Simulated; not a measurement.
## Worked example: the barrier

An elementary step of CH$_{8}$N$_{2}$Si, closed shell (CH₈N₂Si ([CH3][SiH]([NH2])[NH2]) → CH₅NSi ([CH3][SiH][NH]) + NH₃ (still joined by a long Si–N bond); bonds formed: N2–H4; bonds broken: N3–H4; bonds weakened to dative contacts: Si1–N2). “Start” is the structure reached by relaxing down from the saddle towards the reactants; PBE0-D4/def2-TZVP structures. The saddle:

```xyz
12
angstrom
Si -0.3359 0.4620 0.1992
N 1.3656 0.4647 -0.5851
N -0.8550 0.8368 -1.3183
H 0.6135 0.7259 -1.4617
H -0.2547 1.4755 1.3009
C -0.6062 -1.1961 1.0162
H 1.8682 -0.4091 -0.6792
H 2.0052 1.2088 -0.3355
H -1.7594 1.0461 -1.7007
H 0.0603 -1.3435 1.8707
H -0.4681 -2.0151 0.3059
H -1.6336 -1.2558 1.3876
```

Basis: def2-TZVPP and def2-QZVPP; cores frozen in the correlated methods.

Energies in eV:

| quantity | saddle | start |
| --- | --- | --- |
| Hartree–Fock, triple zeta (X = 3) | -11984.17351 | -11987.01704 |
| Hartree–Fock, quadruple zeta (X = 4) | -11984.63945 | -11987.48906 |
| MP2 correlation, X = 3 | -20.68942 | -20.07739 |
| MP2 correlation, X = 4 | -22.11654 | -21.49971 |
| CCSD(T) correlation, X = 3 | -22.53561 | -21.98441 |

Task: Work out the barrier at the basis limit: extrapolate Hartree–Fock as E(X) = E∞ + A exp(−7.88 √X) and the MP2 correlation as E(X) = E∞ + B X^−2.97 (the exponents that Neese and Valeev fitted for def2-TZVPP and QZVPP), then add CCSD(T) − MP2 in triple zeta.

Result: Each step is linear, so take the differences first (saddle − start): Hartree–Fock 2.84353 (X = 3) and 2.84961 (X = 4); MP2 correlation -0.61203 and -0.61683; CCSD(T) correlation -0.55120.
Two points give E∞ = E(4) + w [E(4) − E(3)], with w = 1/(exp(7.88 (2 − √3)) − 1) = 0.1377 for Hartree–Fock and w = 1/((4/3)^2.97 − 1) = 0.7407 for the correlation.
Hartree–Fock: 2.84961 + 0.1377 × 0.00608 = 2.8504 eV.
MP2 correlation: -0.61683 + 0.7407 × (-0.00480) = -0.6204 eV.
CCSD(T) − MP2: -0.55120 − (-0.61203) = 0.0608 eV.
Sum: 2.8504 + (-0.6204) + 0.0608 = 2.2908 eV, or 52.83 kcal/mol. Plain CCSD(T) in triple zeta gives 2.2923 eV, so the larger basis shifts the result by -0.0015 eV.

No T1 diagnostic of these runs exceeds 0.014.

Labels in which every atom is bracketed show which atoms are joined, not bond orders.

For scale, one of the runs: CCSD(T)/def2-TZVPP, 247 basis functions, launched by `dft run in.yaml --threads 4 --pin off --events-out ev --progress --plain --max-ram 9574MiB`. Hardware: 4 CPU threads of an Intel Xeon 6975P-C, shared host. Wall time 29 s; peak host memory 5.6 GiB.
